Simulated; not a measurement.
Cu3+, configuration [Ar] 3d8.

Method: scalar-relativistic Kohn-Sham, TASK exchange with Perdew-Wang LDA correlation, spin-polarised, spherical densities, finite nucleus; open shells are filled with parallel spins first; meta-GGA in the generalised Kohn-Sham scheme; Fermi nuclear charge, rms radius 3.8823 fm; computed with a radial shooting solver on a logarithmic mesh with Libxc functionals.

Energy parts (eV):
total: -44955.453
kinetic: 45611.885
electron-nucleus: -107091.965
Hartree: 18320.086
exchange-correlation: -1795.460

Orbitals (lengths in bohr, moments of r in powers of bohr; r(max) is where P^2 peaks; r(90%) holds 90 % of the orbital's charge):
\begin{tabular}{lrrrrr}
orbital & occ. & eigenvalue (eV) & r(max) & <r> & r(90%) \\ \hline
1s up & 1 & -8926.309 & 0.03413 & 0.05221 & 0.0933 \\
1s down & 1 & -8926.336 & 0.03413 & 0.05221 & 0.0933 \\
2s up & 1 & -1122.687 & 0.1968 & 0.2356 & 0.365 \\
2s down & 1 & -1120.562 & 0.1966 & 0.2353 & 0.364 \\
2p up & 3 & -974.5504 & 0.1583 & 0.2068 & 0.338 \\
2p down & 3 & -973.0079 & 0.1581 & 0.2064 & 0.338 \\
3s up & 1 & -166.9279 & 0.6128 & 0.7076 & 1.06 \\
3s down & 1 & -163.7312 & 0.6138 & 0.7099 & 1.06 \\
3p up & 3 & -122.6050 & 0.6177 & 0.7371 & 1.13 \\
3p down & 3 & -119.3178 & 0.6192 & 0.7403 & 1.14 \\
3d up & 5 & -50.5052 & 0.5885 & 0.8347 & 1.40 \\
3d down & 3 & -46.9836 & 0.5945 & 0.8509 & 1.43 \\
\end{tabular}

The highest occupied level is 3d down at -46.984 eV. For comparison, the ionisation energy in NIST's Atomic Spectra Database is 57.38 eV (semi-empirical). In exact Kohn-Sham theory the highest level is minus the ionisation energy, but local and semilocal functionals leave it too shallow, through self-interaction and a potential that decays too fast; potentials with the right tail come closer. Summed over all electrons, <r^2> = 12.60 bohr^2, which gives a Langevin (diamagnetic) susceptibility term of -9.98 x 10^-6 cm^3/mol. The electron density at the nucleus is 2.24e+04 e/bohr^3 (large components only). Spin moment in Bohr magnetons: 2. The spin density at the nucleus is -0.823 e/bohr^3 (1s 0.040, 2s -2.670, 3s 1.807).

Cost: the run behind this took 0.21 s of wall time on one thread (processor not recorded).
